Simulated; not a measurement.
Reaction (redistribution): `C[O][GeH]` + `BrB(Br)Br` → `[GeH][Br]` + `COB(Br)Br`

Program: an electronic-structure code. Geometries: PBE0-D4/def2-TZVP. ΔE: electronic, gas phase. CCSD(T)/CBS adds triple-zeta CCSD(T) − MP2 to the extrapolated MP2 energy (def2 sets, frozen cores). Functionals use def2-TZVPP. B3LYP here is the variant with VWN-RPA as its local correlation; programs differ in this. For Br, Ge outer-core shells are correlated without core-valence functions, which leaves a few kJ/mol of doubt a bond. Scalar relativity is left out up to krypton. One conformer a species, not always the lowest.

(1) Is it downhill or uphill in electronic energy at CCSD(T)/CBS, and by how much? (Estimate.)

(2) What do these levels give: r2SCANh-D4, BHLYP-D4, ωB97X-V, PBE, BLYP, r2SCAN, B3LYP, r2SCANh, BHLYP, MP2/def2-SVP, CCSD/def2-SVP, HF/CBS(def2)? (An estimate is asked.)

Largest T1 diagnostic among the species: 0.016.

Results:

(1) The calculation gave: Downhill: ΔE = -112.3 kJ/mol.

(2) The calculation gave: r2SCANh-D4 -119.0, BHLYP-D4 -130.4, ωB97X-V -116.1, PBE -111.5, BLYP -116.5, r2SCAN -115.7, B3LYP -123.6, r2SCANh -119.0, BHLYP -133.0, MP2/def2-SVP -115.2, CCSD/def2-SVP -123.3, HF/CBS(def2) -143.7 kJ/mol.

From BLYP to BHLYP (50 % exact exchange), in def2-TZVPP and without D4, ΔE moves by −16.5 kJ/mol. In def2-TZVPP, CCSD(T) changes the Hartree–Fock value by +32.7 kJ/mol (the triples alone add +5.1 kJ/mol) and MP2 changes it by +39.3 kJ/mol.

Wall times of runs on species here (3 to 8 atoms): PBE0-D4/def2-TZVPP single point (4 runs), 1.4 to 3.1 s each; CCSD(T)/def2-SVP single point (4 runs), 1.9 to 11 s each; PBE0-D4/def2-TZVP relaxation (4 runs), 11 to 22 s each; PBE0-D4/def2-TZVP vibrational analysis (4 runs), 36 s to 2.6 min each. They ran on 2 to 4 threads of Arm Neoverse V1 (where recorded). Some hosts were shared, and the program was a development build.
